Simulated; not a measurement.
Bk4+, 93 electrons, occupied as [Rn] 5f7.

All-electron calculation, scalar-relativistic Kohn-Sham, Wu-Cohen GGA, spin-polarised, spherical densities, finite nucleus; open shells are filled with parallel spins first (spin-orbit coupling, left out, can overturn this in heavy ions); Fermi nuclear charge, rms radius 5.82 fm (estimated from 0.836 A^(1/3) + 0.57 fm). Program: a radial shooting solver on a logarithmic mesh with Libxc functionals.

Energy parts (hartree):
| part | energy |
|---|---|
| total | -32043.5001 |
| kinetic | 38534.0322 |
| electron-nucleus | -81743.5922 |
| Hartree | 11682.7111 |
| exchange-correlation | -516.6512 |

Orbitals (lengths in bohr, moments of r in powers of bohr; r(max) is where P^2 peaks):
orbital  occ.  eigenvalue (hartree)   <1/r>    r(max)      <r>      <r^2>
1s up       1             -4854.377   135.2  0.007362  0.01260  0.0002248
1s down     1             -4854.377   135.2  0.007362  0.01260  0.0002248
2s up       1             -927.9675   31.92   0.04445  0.05285   0.003333
2s down     1             -927.9663   31.92   0.04445  0.05285   0.003333
2p up       3             -756.5913   25.86   0.03857  0.04999   0.003069
2p down     3             -756.5901   25.86   0.03857  0.04999   0.003069
3s up       1             -239.5370   11.71    0.1262   0.1365    0.02136
3s down     1             -239.5023   11.71    0.1262   0.1365    0.02136
3p up       3             -192.5392   10.02    0.1303   0.1420    0.02340
3p down     3             -192.5028   10.02    0.1303   0.1419    0.02340
3d up       5             -154.9158   9.236    0.1068   0.1295    0.01958
3d down     5             -154.8869   9.237    0.1068   0.1295    0.01958
4s up       1             -64.13326   5.129    0.2803   0.2939    0.09744
4s down     1             -64.11049   5.127    0.2803   0.2939    0.09745
4p up       3             -48.80541   4.448    0.3021   0.3188     0.1154
4p down     3             -48.78602   4.448    0.3021   0.3188     0.1153
4d up       5             -34.49335   4.016    0.3047   0.3298     0.1251
4d down     5             -34.47180   4.016    0.3047   0.3298     0.1250
4f up       7             -19.75166   3.678    0.2618   0.3215     0.1203
4f down     7             -19.71807   3.678    0.2619   0.3213     0.1202
5s up       1             -15.90511   2.353    0.5746   0.6015     0.4043
5s down     1             -15.79539   2.362    0.5735   0.5999     0.4021
5p up       3             -11.04617   2.014    0.6411   0.6794     0.5177
5p down     3             -10.90590   2.022    0.6395   0.6773     0.5147
5d up       5              -6.22645   1.690    0.7173   0.7861     0.7008
5d down     5              -6.06252   1.697    0.7148   0.7841     0.6979
5f up       7              -1.81282   1.185    0.8817    1.104      1.445
5f down     0              -1.65207   1.169    0.8807    1.127      1.520
6s up       1              -3.63683   1.028     1.196    1.291      1.856
6s down     1              -3.49353   1.016     1.202    1.304      1.895
6p up       3              -2.41150  0.8272     1.423    1.565      2.737
6p down     3              -2.30587  0.8101     1.438    1.592      2.832

The highest occupied level is 5f up at -49.329 eV. Spin moment in Bohr magnetons: 7. For comparison, the ionisation energy in NIST's Atomic Spectra Database is 56 eV (theoretical). In exact Kohn-Sham theory the highest level is minus the ionisation energy, but local and semilocal functionals leave it too shallow, through self-interaction and a potential that decays too fast; potentials with the right tail come closer. The spin density at the nucleus is -27.7 e/bohr^3 (1s 0.1, 2s -4.1, 3s -27.3, 4s 24.9, 5s -103.3, 6s 82.1). Summed over all electrons, <r^2> = 45.69 bohr^2, which gives a Langevin (diamagnetic) susceptibility term of -36.2 x 10^-6 cm^3/mol.

Timing: the run behind this took 0.34 s (wall time) on one thread (processor not recorded).
